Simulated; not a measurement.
Series: paddlewheels M2(formate)4. All species are isolated molecules in the gas phase. Each species was relaxed from one start; no search for lower structures was made at this level. Multiplicities of some members were assumed. In the def2 sets, heavy atoms carry core potentials.

The vertical ionisation energy (Delta-SCF) from two functionals at the same geometries (r2SCAN-D4/def2-SVP), both: PBE-D3(BJ)/def2-TZVP and B3LYP-D3(BJ)/def2-TZVP. B3LYP has the VWN-RPA correlation part, as in Gaussian.

| species | PBE-D3(BJ)/def2-TZVP (eV) |
|---|---|
| MoMo, multiplicity 1 (Mo2(HCO2)4) | 7.29 |
| WW, multiplicity 1 (W2(HCO2)4) | 6.79 |
| MoW, multiplicity 1 | 7.01 |
| RhRh, multiplicity 1 (Rh2(HCO2)4) | 7.69 |
| ZnZn, multiplicity 1 (Zn2(HCO2)4) | 9.07 |

Question: What does B3LYP-D3(BJ)/def2-TZVP give for each?

Answer: 
- MoMo, multiplicity 1 (Mo2(HCO2)4): 7.18
- WW, multiplicity 1 (W2(HCO2)4): 6.59
- MoW, multiplicity 1: 6.84
- RhRh, multiplicity 1 (Rh2(HCO2)4): 8.39
- ZnZn, multiplicity 1 (Zn2(HCO2)4): 9.83
Over these rows, drawn at random from the members with no instability flagged (it was tested for open shells, ions and some series alone), PBE minus B3LYP-D3(BJ): mean -0.20 eV, from -0.76 eV to +0.20 eV.
